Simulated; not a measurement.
Question: These are the eigenvalues of the occupied orbitals of an atom or ion with whole-number occupations (eV). All-electron calculation, scalar-relativistic Kohn-Sham, SCAN, spin-polarised, spherical densities, finite nucleus; meta-GGA in the generalised Kohn-Sham scheme; Fermi nuclear charge, rms radius of each element as measured or else 0.836 A^(1/3) + 0.57 fm. Program: a radial shooting solver on a logarithmic mesh with Libxc functionals.

| orbital | eigenvalue |
|---|---|
| 1s down | -142735.9 |
| 1s up | -142735.9 |
| 2s up | -27646.60 |
| 2s down | -27646.56 |
| 2p up | -22224.21 |
| 2p down | -22224.18 |
| 3s up | -7201.535 |
| 3s down | -7201.155 |
| 3p up | -5720.108 |
| 3p down | -5719.661 |
| 3d up | -4593.149 |
| 3d down | -4592.737 |
| 4s up | -1951.669 |
| 4s down | -1951.355 |
| 4p up | -1468.181 |
| 4p down | -1467.912 |
| 4d up | -1036.765 |
| 4d down | -1036.432 |
| 4f up | -601.9155 |
| 4f down | -601.3733 |
| 5s up | -472.8258 |
| 5s down | -471.1056 |
| 5p up | -318.5283 |
| 5p down | -316.3667 |
| 5d up | -170.4326 |
| 5d down | -168.1505 |
| 6s up | -89.4986 |
| 6s down | -88.6072 |
| 6p up | -53.7855 |
| 6p down | -52.8824 |
| 5f up | -35.8138 |
| 5f down | -33.8904 |

Which element is it, and in what charge state? The configuration may be excited. Open shells, if any, are filled with parallel spins first.

Answer: Z = 100, fermium, charge +3: Fm3+ in [Rn] 5f11. The list shows which subshells hold electrons but not how many an open one holds; the 1s level, -5245.4 hartree, gives Z - s = 102.4 by -(Z - s)^2/2, which with screening and relativity narrows Z to a few neighbours, and the depths of the outer levels then fix element, charge and occupations together.

Run time: the calculation behind this took 0.33 s on one thread (processor not recorded).
